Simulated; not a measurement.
**Reading a saddle point**

A first-order saddle point of CH$_{4}$BBrFN, closed shell, PBE0-D4/def2-TZVP, with one imaginary mode of 921i cm⁻¹:

```
9
angstrom
B -0.5723 -1.3024 0.1151
Br 1.8551 -1.7455 -1.4378
N -0.0903 -0.1179 0.0328
C -0.2313 1.2696 0.3672
H 0.9268 -0.5662 -0.6655
F -1.1064 -2.4515 0.2352
H 0.6372 1.6020 0.9386
H -1.1295 1.4458 0.9595
H -0.2893 1.8660 -0.5450
```

Basis: def2-TZVPP and def2-QZVPP; cores frozen in the correlated methods. Filled d shells of the heavier atoms are correlated. The def2 sets are not built for correlating such inner shells, so the correlated values are less sure here. Extrapolation: Hartree–Fock as exp(−7.88 √X), correlation as X^−2.97.

Task: Which contacts change along the imaginary mode, and what lies on either side? (A judgement: the text doesn't fix the answer.)

Result: The calculation gives: The step is CH₄BBrFN ([CH3][NH][B]([F])[Br]) → CH₃BFN ([CH3][N][B][F]) + HBr, with the molecules in contact on both sides. Shortening one way: Br2–H5; lengthening the same way: B1–Br2, N3–H5.
```tsv
pair	one side (Å)	saddle (Å)	other side (Å)
Br2–H5	2.95	1.69	1.45
B1–Br2	1.93	2.92	3.80
N3–H5	1.01	1.31	2.01
```

Task: Which side is lower, and how far does the saddle lie above each? (An estimate is asked for; the value comes from the calculation.)

Result: Computed: The side with B1–Br2, N3–H5 short is lower by 250.4 kJ/mol; the saddle lies 298.7 kJ/mol above it and 48.3 kJ/mol above the other (CCSD(T) at an estimated basis limit (MP2 extrapolated from triple and quadruple zeta, plus CCSD(T) − MP2 in triple zeta); electronic energies).

T1 diagnostic: at most 0.012.

Labels in which every atom is bracketed show which atoms are joined, not bond orders.

For scale, one of the runs: CCSD(T)/def2-TZVPP, 228 basis functions, launched by `dft run in.yaml --threads 8 --pin off --events-out ev --progress --plain --max-ram 19148MiB`. Time: 47 s of wall clock on 8 CPU threads of an Intel Xeon Platinum 8488C; the host was shared. Peak host memory: 4.3 GiB.
